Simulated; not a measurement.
Ru+, configuration [Ar] 3d10 4s1 4p6 4d7 4f1 (not the ground configuration).

Calculated with a radial shooting solver on a logarithmic mesh with Libxc functionals: Dirac Kohn-Sham, LDA (Slater exchange, Perdew-Wang correlation), spin-unpolarised, spherical densities, finite nucleus; open shells are shared between the two j in proportion to 2j + 1; Fermi nuclear charge, rms radius 4.4809 fm.

Energy parts (hartree):
| part | energy |
|---|---|
| total | -4523.49251 |
| kinetic | 4705.46344 |
| electron-nucleus | -10917.94071 |
| Hartree | 1817.37669 |
| exchange-correlation | -128.39194 |

Orbitals (lengths in bohr, moments of r in powers of bohr; <r^-3> diverges for s and p1/2; r(max) is where P^2 peaks):
orbital      occ.  eigenvalue (hartree)   r(max)   <1/r>    <r^-3>     <r^2>  small-component weight
1s1/2           2             -805.4722  0.02174   45.83         -  0.001512                2.58e-02
2s1/2           2             -116.4608   0.1232   10.48         -   0.02500                5.33e-03
2p1/2           2             -107.7464  0.09548   10.47         -   0.01878                5.35e-03
2p3/2           4             -102.9419  0.09948   9.917      2799   0.02013                5.16e-03
3s1/2           2             -21.11222   0.3622   3.620         -    0.1862                1.45e-03
3p1/2           2             -17.72660   0.3487   3.525         -    0.1826                1.40e-03
3p3/2           4             -16.91057   0.3583   3.391     482.2    0.1924                1.35e-03
3d3/2           4             -10.89124   0.2989   3.216     72.10    0.1750                1.24e-03
3d5/2           6             -10.73206   0.3017   3.182     68.40    0.1780                1.22e-03
4s1/2           1              -3.49413   0.9094   1.368         -     1.154                3.58e-04
4p1/2           2              -2.47089   0.9581   1.250         -     1.361                3.08e-04
4p3/2           4              -2.34040   0.9827   1.209     77.15     1.437                2.94e-04
4d3/2         2.8              -0.81641    1.169  0.9007     6.808     2.632                1.74e-04
4d5/2         4.2              -0.80178    1.180  0.8906     6.403     2.687                1.71e-04
4f5/2    0.428571              -0.09163    7.725  0.1354  0.005000     80.74                4.00e-06
4f7/2    0.571429              -0.09162    7.725  0.1354  0.004994     80.75                4.00e-06

The highest occupied level is 4f7/2 at -2.493 eV. The density falls to 0.001 e/bohr^3 at r = 3.57 bohr. Summed over all electrons, <r^2> = 112.5 bohr^2, which gives a Langevin (diamagnetic) susceptibility term of -89.1 x 10^-6 cm^3/mol. The electron density at the nucleus is 1.094e+05 e/bohr^3.

The calculation behind this needed 0.16 s of wall time on one thread of Arm Neoverse N1. The host was shared with other jobs, which can slow a run.
